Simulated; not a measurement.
One geometry of Nb(OEt)5 (C₁₀H₂₅NbO₅), several levels of theory.

```yaml
crystal:
  periodic: [false, false, false]
  atoms:
    - {symbol: Nb, position_ang: [-0.043870, 0.372807, 0.158233]}
    - {symbol: O, position_ang: [0.432848, 0.876174, 1.940434]}
    - {symbol: C, position_ang: [0.671604, 0.762599, 3.312690]}
    - {symbol: C, position_ang: [-0.120158, -0.381313, 3.940675]}
    - {symbol: H, position_ang: [1.764934, 0.624876, 3.494381]}
    - {symbol: H, position_ang: [0.394479, 1.728364, 3.797243]}
    - {symbol: H, position_ang: [0.058852, -0.428056, 5.034338]}
    - {symbol: H, position_ang: [-1.205587, -0.244620, 3.765329]}
    - {symbol: H, position_ang: [0.175639, -1.355587, 3.499420]}
    - {symbol: O, position_ang: [-0.435961, -0.379630, -1.584536]}
    - {symbol: C, position_ang: [-0.036697, -1.408590, -2.448479]}
    - {symbol: C, position_ang: [0.516527, -0.860094, -3.759629]}
    - {symbol: H, position_ang: [0.740774, -2.018654, -1.928481]}
    - {symbol: H, position_ang: [-0.905840, -2.078265, -2.653111]}
    - {symbol: H, position_ang: [0.823966, -1.687631, -4.431641]}
    - {symbol: H, position_ang: [-0.243788, -0.249715, -4.288089]}
    - {symbol: H, position_ang: [1.402408, -0.220388, -3.570621]}
    - {symbol: O, position_ang: [1.340436, -0.990593, 0.170232]}
    - {symbol: C, position_ang: [2.444692, -1.267808, 1.004035]}
    - {symbol: C, position_ang: [3.535862, -0.208514, 0.894524]}
    - {symbol: H, position_ang: [2.114156, -1.366459, 2.065146]}
    - {symbol: H, position_ang: [2.850609, -2.262655, 0.707746]}
    - {symbol: H, position_ang: [4.408961, -0.474321, 1.525589]}
    - {symbol: H, position_ang: [3.882815, -0.112874, -0.154494]}
    - {symbol: H, position_ang: [3.156485, 0.780377, 1.223998]}
    - {symbol: O, position_ang: [0.324533, 2.086406, -0.598974]}
    - {symbol: C, position_ang: [0.046075, 2.726447, -1.828586]}
    - {symbol: C, position_ang: [-1.291001, 3.455560, -1.790997]}
    - {symbol: H, position_ang: [0.872544, 3.444272, -2.034261]}
    - {symbol: H, position_ang: [0.047591, 1.967490, -2.645658]}
    - {symbol: H, position_ang: [-1.478340, 3.977739, -2.751749]}
    - {symbol: H, position_ang: [-2.122715, 2.741917, -1.618039]}
    - {symbol: H, position_ang: [-1.307378, 4.207862, -0.976794]}
    - {symbol: O, position_ang: [-1.855192, -0.009425, 0.672587]}
    - {symbol: C, position_ang: [-2.903737, -0.757061, 0.091642]}
    - {symbol: C, position_ang: [-2.847685, -2.220570, 0.512835]}
    - {symbol: H, position_ang: [-3.867661, -0.299593, 0.412199]}
    - {symbol: H, position_ang: [-2.845467, -0.675269, -1.019443]}
    - {symbol: H, position_ang: [-3.695658, -2.788227, 0.077279]}
    - {symbol: H, position_ang: [-1.903959, -2.690534, 0.166393]}
    - {symbol: H, position_ang: [-2.896088, -2.316456, 1.616645]}
basis:
  gaussian: {orbitals: def2-SVP, initial_orbitals: start.molden}
hamiltonian: {xc: {text: "exchange = 0.90*pbe_x + 0.10*exact_x\ncorrelation = pbe_c"}}
scf: {omitted_lower_state_checks: [starts]}
output: {orbitals: {seedname: orbitals}}
```

The file start.molden holds the orbitals of an earlier run on this structure, at another level or in another basis.

```sh
$ dft run in.yaml --threads 2 --pin off --events-out ev --progress --plain --max-ram 32768MiB --backend cuda --devices 0, --max-vram 18GiB
```

It prints (some lines left out):

```
Functional definition: unnamed
4022 factors; their error is unknown
mean field evaluation 1: about -22529.3130 eV, gradient 1.4e1 eV
mean field evaluation 2: about -22529.7981 eV, gradient 3.3e-1 eV
mean field evaluation 4: about -22529.6982 eV, gradient 9.4e-4 eV
mean field -22529.69820517 eV, -827.9511378620 hartree, gradient 1.5e-5 eV, S^2 0.000000; 0 other end points of the search recorded, 0 dependent functions left out
reference -22529.69827312 eV, -827.9511403590 hartree; 69, 69 occupied and 297, 297 virtual orbitals, 4022 factors
Total energy: -22529.69827312 eV, -827.9511403590 hartree
Checks for a lower state left out: starts
```

Hardware: 2 threads of AMD EPYC 7R13 on a shared host and a share (18 GiB) of an NVIDIA H100 80GB HBM3. Wall time 13 s, peak host memory 1 GiB.

First input, but with `hamiltonian: {xc: {text: "exchange = 0.85*pbe_x + 0.15*exact_x\ncorrelation = pbe_c"}}` (abridged; 15 s):

```
Functional definition: unnamed
mean field -22529.80417846 eV, -827.9550323085 hartree, gradient 1.1e-5 eV, S^2 0.000000
Total energy: -22529.80424296 eV, -827.9550346790 hartree
Checks for a lower state left out: starts
```

As the first input, with `gaussian: {orbitals: def2-TZVP, fitting: {mean_field: def2-universal-jkfit}, initial_orbitals: start.molden}`, `hamiltonian: {xc: r2scan, dispersion: d4}`, `output: {forces: true, orbitals: {seedname: orbitals}}` (abridged; 18 s):

```
Functional definition: r2SCAN
mean field -22567.95839067 eV, -829.3571737455 hartree, gradient 1.1e-5 eV, S^2 0.000000
Total energy: -22568.30479249 eV, -829.3699037775 hartree
Atom 0 force     0.003770    -0.119037    -0.071502 eV/Å
Atom 1 force    -0.075522    -0.084420    -0.145468 eV/Å
Atom 2 force     0.286279     0.231665     0.426562 eV/Å
Atom 3 force    -0.202342    -0.271001     0.062655 eV/Å
Atom 4 force    -0.499533     0.031412    -0.126564 eV/Å
Atom 5 force     0.094174    -0.444635    -0.255906 eV/Å
Atom 6 force    -0.060951     0.050402    -0.511993 eV/Å
Atom 7 force     0.514483    -0.036709     0.070776 eV/Å
Atom 8 force    -0.128747     0.462049     0.191838 eV/Å
Atom 9 force     0.076622     0.061501     0.097973 eV/Å
Atom 10 force     0.068723    -0.526569     0.041445 eV/Å
Atom 11 force     0.111152     0.190173    -0.274684 eV/Å
Atom 12 force    -0.353588     0.288010    -0.249133 eV/Å
Atom 13 force     0.362149     0.338570     0.097352 eV/Å
Atom 14 force    -0.153994     0.362447     0.339289 eV/Å
Atom 15 force     0.334518    -0.288894     0.261022 eV/Å
Atom 16 force    -0.406652    -0.301033    -0.065080 eV/Å
Atom 17 force    -0.028040     0.130422     0.002863 eV/Å
Atom 18 force     0.158331    -0.320647     0.386122 eV/Å
Atom 19 force     0.186333     0.266501    -0.075707 eV/Å
Atom 20 force     0.111650     0.093583    -0.486850 eV/Å
Atom 21 force    -0.209251     0.463943     0.085346 eV/Å
Atom 22 force    -0.422052     0.095489    -0.280244 eV/Å
Atom 23 force    -0.174823    -0.060124     0.485324 eV/Å
Atom 24 force     0.159006    -0.456554    -0.150864 eV/Å
Atom 25 force    -0.080270    -0.120774     0.090223 eV/Å
Atom 26 force     0.185324     0.035549    -0.516256 eV/Å
Atom 27 force    -0.302223     0.144347     0.084158 eV/Å
Atom 28 force    -0.377434    -0.336546     0.145966 eV/Å
Atom 29 force    -0.015098     0.329932     0.398482 eV/Å
Atom 30 force     0.119255    -0.257942     0.434366 eV/Å
Atom 31 force     0.403182     0.306566    -0.081059 eV/Å
Atom 32 force     0.027842    -0.362279    -0.379456 eV/Å
Atom 33 force     0.139727    -0.006801    -0.016681 eV/Å
Atom 34 force    -0.381125     0.047898    -0.373909 eV/Å
Atom 35 force     0.070426    -0.303487     0.132744 eV/Å
Atom 36 force     0.474743    -0.194023    -0.109895 eV/Å
Atom 37 force    -0.001804    -0.040209     0.522275 eV/Å
Atom 38 force     0.383488     0.294317     0.184408 eV/Å
Atom 39 force    -0.420933     0.238750     0.150770 eV/Å
Atom 40 force     0.023206     0.068157    -0.520708 eV/Å
Dipole moment:     0.037186    -0.156163     0.003138 e Å
Checks for a lower state left out: starts
```

The first input with `gaussian: {orbitals: def2-TZVP, fitting: {mean_field: def2-universal-jkfit}, initial_orbitals: start.molden}`, `hamiltonian: {xc: pbe, dispersion: d4}` (abridged; 17 s):

```
Functional definition: PBE
mean field -22553.37431665 eV, -828.8212189109 hartree, gradient 1.5e-5 eV, S^2 0.000000
Total energy: -22554.45770781 eV, -828.8610328016 hartree
Checks for a lower state left out: starts
```

As the first input, with `hamiltonian: {xc: pbe, dispersion: d4}` (abridged; 8.5 s):

```
Functional definition: PBE
mean field -22529.56922417 eV, -827.9463978976 hartree, gradient 8.6e-6 eV, S^2 0.000000
Total energy: -22530.65259658 eV, -827.9862110995 hartree
Checks for a lower state left out: starts
```

Geometry: PBE-D4/def2-SVP.

In the def2 sets Nb takes a core potential; there is no spin–orbit coupling. Single mean-field runs in def2-TZVP are fitted with def2-universal-jkfit.
